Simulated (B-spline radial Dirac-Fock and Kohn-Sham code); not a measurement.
**Dipole and non-dipole photoemission parameters of Th⁴⁺ 6p1/2**

System: the Th⁴⁺ ion, [Xe] 4f14 5d10 6s2 6p6; threshold 67.08 eV (orbital energy of the model). Level of theory: Dirac-Hartree-Slater photoionisation with a Latter tail; cross sections with all multipoles, angular parameters from the dipole term and its interference with E2; a B-spline atomic structure program.

For linearly polarised light dσ/dΩ = σ/(4π) [1 + β P₂(cos θ) + (δ + γ cos²θ) sin θ cos φ], with θ from the polarisation vector and φ the angle between the beam and the projection of the electron momentum on the plane normal to the polarisation.

| hν (eV) | σ (kb) | β | γ | δ |
| --- | --- | --- | --- | --- |
| 79.1 | 521 | 1.766 | 0.255 | -0.013 |
| 87 | 382 | 1.643 | 0.300 | -0.014 |
| 150 | 77.8 | 0.757 | 0.295 | 0.001 |
| 173 | ? | ? | ? | ? |
| 200 | 36.2 | 0.282 | 0.142 | 0.022 |
| 203 | 34.9 | 0.262 | 0.133 | 0.023 |
| 300 | 14.9 | -0.014 | -0.016 | 0.046 |
| 331 | 12.5 | 0.007 | -0.016 | 0.048 |
| 454 | 7.79 | 0.293 | 0.111 | 0.045 |
| 459 | 7.68 | 0.307 | 0.118 | 0.045 |
| 487 | 7.09 | 0.384 | 0.159 | 0.042 |
| 523 | 6.46 | 0.479 | 0.210 | 0.038 |
| 600 | 5.46 | 0.661 | 0.308 | 0.030 |
| 749 | 4.23 | 0.937 | 0.440 | 0.017 |
| 848 | 3.68 | 1.075 | 0.495 | 0.011 |
| 898 | 3.45 | 1.133 | 0.513 | 0.008 |
| 945 | 3.25 | 1.181 | 0.526 | 0.006 |
| 1000 | 3.04 | 1.231 | 0.537 | 0.004 |
| 1120 | 2.66 | 1.323 | 0.545 | 0.000 |
| 1210 | 2.42 | 1.378 | 0.541 | -0.003 |
| 1253.6 | 2.32 | 1.401 | 0.537 | -0.003 |
| 1500 | 1.85 | 1.503 | 0.494 | -0.007 |
| 2600 | 0.885 | 1.683 | 0.228 | -0.010 |
| 3020 | 0.710 | 1.706 | 0.150 | -0.010 |
| 4580 | 0.368 | 1.729 | 0.005 | -0.010 |
| 4640 | 0.360 | 1.729 | 0.003 | -0.010 |
| 6000 | 0.232 | 1.720 | 0.008 | -0.010 |
| 6690 | 0.191 | 1.712 | 0.036 | -0.010 |
| 8047.8 | 0.135 | 1.694 | 0.123 | -0.010 |
| 10100 | 0.0868 | 1.664 | 0.295 | -0.007 |

Question: Give the values at 173 eV.

Answer: σ = 52.6 kb, β = 0.505, γ = 0.225, δ = 0.011.

Values without a named source are computed, but for edge energies of neutral atoms, which are taken from tables.
